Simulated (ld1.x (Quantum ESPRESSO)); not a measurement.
**Transferability test, TM potential for Ac**

- Element: actinium
- Generator: ld1.x (Quantum ESPRESSO) 7.5
- Type: norm-conserving Troullier–Martins (Kleinman–Bylander form)
- Functional: PBE
- Relativity: scalar-relativistic
- Frozen core: [Xe] 4f14 5d10 6s2
- Valence charge: 9
- Reference configuration: 6p6 6d1 7s2 7p0
- Partial waves: 6p (bound): rc 3.25 bohr; 6d (bound): rc 2.65 bohr; 5f channel at 0.15 Ry: rc 3.40 bohr; 7s (bound): rc 3.05 bohr
- Local potential: the s channel
- Core correction: none

Energies are relative to the spin-unpolarised reference configuration 6p6 6d1 7s2 7p0; without spin polarisation the order of configurations can differ from experiment.

| valence configuration | charge | ΔE all-electron (eV) | error AE − PS (meV) |
| --- | --- | --- | --- |
| 6p6 6d1 7s1 7p0 | +1 | 6.259 | +1.7 |
| 6p6 6d1 7s0 7p0 | +2 | 17.509 | +2.3 |
| 6p6 6d0 7s0 7p0 | +3 | 34.590 | +40 |
| 6p5 6d1 7s2 7p0 | +1 | 24.316 | -23 |
| 6p6 6d1 7s0 7p2 | 0 | 5.823 | -482 |
| 6p6 6d1 7s1.5 7p0 | +0.5 | 2.538 | 0.0 |
| 6p6 6d0 7s2 7p0 | +1 | 5.123 | +20 |

Cost: the calculation behind this took 2.6 s of wall time on one thread (processor not recorded).
